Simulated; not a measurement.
Cost and result for the atomization energy of C3H8AlF, SMILES `[CH3][Al]([CH3])[CH2]F` (13 atoms, 12 bonds).

```
atom   x (Å)   y (Å)   z (Å)
  C1  -1.390  -1.132  -0.808
 Al2   0.001  -0.041   0.013
  C3   1.403  -0.803   1.144
  C4   0.030   1.923  -0.298
  F5  -1.015   2.338  -1.136
  H6  -1.981  -1.656  -0.049
  H7  -2.075  -0.536  -1.415
  H8  -0.958  -1.908  -1.449
  H9   2.047  -0.049   1.604
 H10   0.976  -1.412   1.948
 H11   2.046  -1.473   0.563
 H12   0.971   2.256  -0.757
 H13  -0.054   2.492   0.639
```

Total charge 0; spin multiplicity 1. Geometry: relaxed with PBE0-D4/def2-TZVP. It is one conformer, not always the lowest. Program: an electronic-structure code. All runs use 4 threads of an Arm Neoverse V2 on a shared host. Times are those of one run each, without the atoms' runs, and a repeat can differ threefold. Electronic energies, without spin–orbit coupling; frozen cores. CCSD(T)/CBS adds CCSD(T) − MP2 in def2-TZVPP to the MP2 limit, and its time is that of the two runs behind it. T1 = 0.010. B3LYP takes the VWN-RPA correlation (the form of Gaussian; ORCA's B3LYP/G). HSE06 is the plane-wave form, built on full-range PBE exchange.

CCSD(T)/CBS is a level of theory with its own doubt, some kJ/mol a heavy atom from the limit and from the frozen cores, so smaller differences don't rank the functionals.

| level | functions | wall time | atomization (kcal/mol) | difference from CCSD(T)/CBS | per bond |
| --- | --- | --- | --- | --- | --- |
| LDA (SPW92)/def2-TZVPP | 278 | 1.1 s | 1275.1 | 147.1 | 12.3 |
| PBE0-D4/def2-TZVPP | 278 | 2.6 s | 1129.0 | 1.0 | 0.1 |
| HSE06-D4/def2-TZVPP | 278 | 2.8 s | 1129.8 | 1.8 | 0.1 |
| CAM-B3LYP-D4/def2-TZVPP | 278 | 3 s | 1133.5 | 5.5 | 0.5 |
| B3LYP-D4/def2-TZVPP (with forces) | 278 | 4.2 s | 1127.7 | -0.3 | 0.0 |
| B2PLYP/def2-TZVPP | 278 | 4.6 s | 1116.5 | -11.5 | -1.0 |
| CCSD(T)/def2-SVP | 114 | 5.5 s | 1073.4 | -54.6 | -4.6 |
| ωB97X-V/def2-TZVPP | 278 | 7 s | 1129.8 | 1.8 | 0.1 |
| B97M-V/def2-TZVPP | 278 | 8.5 s | 1131.6 | 3.6 | 0.3 |
| ωB97M-V/def2-TZVPP (with forces) | 278 | 10 s | 1131.2 | 3.2 | 0.3 |
| MP2/def2-QZVPP | 538 | 21 s | 1129.4 | 1.4 | 0.1 |
| CCSD(T)/def2-TZVPP | 278 | 3 min | 1102.0 | -26.0 | -2.2 |
| CCSD(T)/CBS(def2) | – | 3.3 min | 1128.0 | 0.0 | 0.0 |

From r2SCAN to r2SCAN0 (25 % exact exchange), in def2-TZVPP and without D4, the atomization energy moves by −13.7 kcal/mol: exact exchange takes away binding that semilocal exchange gives to molecules. The D4 term adds +7.7 kcal/mol with B3LYP and +4.1 kcal/mol with PBE0; it sums over pairs of atoms, weighted by their polarisabilities, and B3LYP, whose exchange is more repulsive, gets the larger term. In def2-TZVPP, CCSD(T) changes the Hartree–Fock value by +255.6 kcal/mol (the triples alone add +13.3 kcal/mol) and MP2 changes it by +267.5 kcal/mol; breaking electron pairs costs correlation energy, which Hartree–Fock lacks.
